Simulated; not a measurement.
Results of a calculation; reference values are marked as such.
The nobelium ion No+, configuration [Rn] 5f14 7s1.

Level of theory: scalar-relativistic Kohn-Sham, PBE, spin-unpolarised, spherical densities, point nucleus (a radial shooting solver on a logarithmic mesh with Libxc functionals).

Energy parts (Ry):
part                        energy
total                  -73184.4803
kinetic                 91092.8142
electron-nucleus      -189907.3930
Hartree                 26774.2885
exchange-correlation    -1144.1901

Orbitals (lengths in bohr, moments of r in powers of bohr; <r^-3> diverges for s and p1/2; r(90%) holds 90 % of the orbital's charge):
1s: occ. 2; eigenvalue (Ry) -11060.25; r(90%) 0.0217
2s: occ. 2; eigenvalue (Ry) -2155.116; r(90%) 0.0763
2p: occ. 6; eigenvalue (Ry) -1709.594; <r^-3> 74850; r(90%) 0.0770
3s: occ. 2; eigenvalue (Ry) -561.4423; r(90%) 0.185
3p: occ. 6; eigenvalue (Ry) -440.7900; <r^-3> 18930; r(90%) 0.199
3d: occ. 10; eigenvalue (Ry) -353.8050; <r^-3> 1885; r(90%) 0.188
4s: occ. 2; eigenvalue (Ry) -151.4096; r(90%) 0.385
4p: occ. 6; eigenvalue (Ry) -112.2556; <r^-3> 5253; r(90%) 0.426
4d: occ. 10; eigenvalue (Ry) -79.10025; <r^-3> 486.2; r(90%) 0.450
4f: occ. 14; eigenvalue (Ry) -46.00365; <r^-3> 112.7; r(90%) 0.451
5s: occ. 2; eigenvalue (Ry) -35.34054; r(90%) 0.767
5p: occ. 6; eigenvalue (Ry) -22.73585; <r^-3> 1378; r(90%) 0.882
5d: occ. 10; eigenvalue (Ry) -11.28317; <r^-3> 107.5; r(90%) 1.04
6s: occ. 2; eigenvalue (Ry) -5.22376; r(90%) 1.72
6p: occ. 6; eigenvalue (Ry) -2.39942; <r^-3> 194.8; r(90%) 2.28
5f: occ. 14; eigenvalue (Ry) -0.94102; <r^-3> 13.14; r(90%) 1.70
7s: occ. 1; eigenvalue (Ry) -0.71976; r(90%) 4.98
6d: occ. 0; eigenvalue (Ry) -0.43981; <r^-3> 4.058; r(90%) 4.94
7p: occ. 0; eigenvalue (Ry) -0.37896; <r^-3> 14.41; r(90%) 7.15

The highest occupied level is 7s at -9.793 eV. The density falls to 0.001 e/bohr^3 at r = 4.28 bohr.

The calculation behind this took 0.25 s (wall time) on one thread (processor not recorded).
